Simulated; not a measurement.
Reaction (SMILES): C[Si@H](Cl)[N-][SiH3] → C[Si@H](Cl)N[SiH2-]
Geometries: B3LYP-D3(BJ)/def2-TZVP minima from the program, one conformer each, not searched for the lowest. Frequencies are from the program.

Quantity: isomerisation energy (enthalpy at 298 K, with B3LYP-D3(BJ) rigid-rotor harmonic-oscillator terms), in kcal/mol. Correlated levels leave the core frozen unless marked. Spin-orbit coupling is left out. Non-relativistic. Anions need diffuse functions: aug- sets have them; def2-D sets add few; the other sets have none. CBS marks a two-point X^-3 extrapolation of the correlation energy; Hartree-Fock from the larger set.

```csv
level,program,isomerisation energy (kcal/mol)
HF/aug-cc-pV(D+d)Z,unnamed code,21.3
SVWN5/def2-TZVPD,unnamed code,15.4
B3LYP/def2-TZVPD,unnamed code,22.1
PBE0-D3(BJ)/def2-TZVPD,unnamed code + dftd3,18.7
```

Task: Estimate the value at CCSD(T)/CBS(aug-cc-pV(T+d)Z,aug-cc-pV(Q+d)Z) as computed with an electronic-structure code.

Result: 21.7 kcal/mol, so PBE0-D3(BJ)/def2-TZVPD differs from it by -3.0 kcal/mol.
